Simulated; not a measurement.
Vertical ionisation from total energies

System: H2Al2Cl4, the hydrogen-bridged isomer Al2(μ-H)2Cl4 with four terminal Cl, singlet, at a GFN2-xTB geometry (such geometries of metal compounds can be far from the true shape). Level: the program with CAM-B3LYP/3-21G. Sums are taken with unrounded values, so a last digit can differ.

Total energies at one geometry, open shells unrestricted:

| state | E (Eh) |
|---|---|
| charge +0, multiplicity 1 | -2315.57974 |
| charge +1, multiplicity 2 | -2315.14862 |
| charge +0, multiplicity 3 | -2315.34672 |

Q: Work out the vertical ionisation energy, the singlet-triplet gap.

A: IP = E(+1) - E(0) = 0.43111 Eh × 27.2114 eV/Eh = 11.73 eV. The triplet lies 0.23302 Eh = 6.34 eV above the singlet. All are values of this method in this basis, for the states on which the SCF converged; none is measured.
